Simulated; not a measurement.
Cartesian coordinates in Å:
```
C 0.768 0.248 -0.954
Sn -0.567 -0.195 0.621
F -2.276 0.567 0.247
F -0.942 -2.066 0.637
I 0.067 0.492 3.091
H 0.918 1.325 -0.996
H 0.319 -0.111 -1.880
H 1.713 -0.259 -0.767
```

Total charge 0; spin multiplicity 1. Sn, I takes the def2 core potential.

Question: List the ωB97M-V/def2-TZVPP orbital energies in eV. (An estimate is asked.)

Answer: the program gave: Occupied: -676.68, -676.68, -282.64, -191.23, -144.49, -137.02, -136.78, -136.78, -99.11, -99.08, -99.00, -55.91, -55.83, -55.83, -55.63, -55.63, -35.31, -35.07, -32.70, -32.61, -32.60, -32.34, -31.80, -23.32, -22.54, -17.31, -15.26, -15.16, -14.50, -14.34, -14.20, -13.75, -13.55, -12.87, -11.38, -10.44, -10.39. Lowest empty: -0.23, 1.44, 1.79, 1.97, 3.07, 3.69, 3.94, 4.54.

Wall-clock times of runs on this molecule (8 atoms): B97M-V/def2-TZVPP single point, 9.5 s; wB97M-V/def2-TZVPP single point, 12 s. They ran on 4 threads of Arm Neoverse V2. The hosts were shared, so the times are rough. The program was a development build.
